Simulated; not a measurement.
Z-matrix (Å, degrees):
```
C
O 1 1.411
H 1 1.096 2 112.3
H 1 1.093 2 107.6 3 -119.0
H 1 1.098 2 112.1 3 122.4
Sn 2 1.949 1 120.8 3 -55.1
Cl 6 2.330 2 104.8 1 45.9
S 6 2.368 2 104.2 1 163.8
H 6 1.700 2 114.2 1 -71.3
H 8 1.345 6 90.9 2 -31.9
```

The species carries charge 0 and has multiplicity 1. Sn: def2 effective core potential.

List the r2SCAN/def2-TZVPP orbital energies in eV. (An estimate is asked.)

The program gave: Occupied: -2753.14, -2409.63, -515.90, -274.34, -254.52, -214.05, -193.06, -192.92, -192.91, -158.12, -158.06, -157.91, -138.33, -93.19, -93.15, -93.09, -28.11, -27.66, -27.58, -27.48, -27.47, -25.70, -20.86, -19.15, -17.45, -13.55, -11.57, -11.34, -11.15, -10.54, -9.49, -8.88, -8.19, -7.92, -7.50, -7.00, -6.89. Lowest empty: -2.17, -0.82, -0.38, -0.04, 0.98, 1.92, 2.52, 2.72.
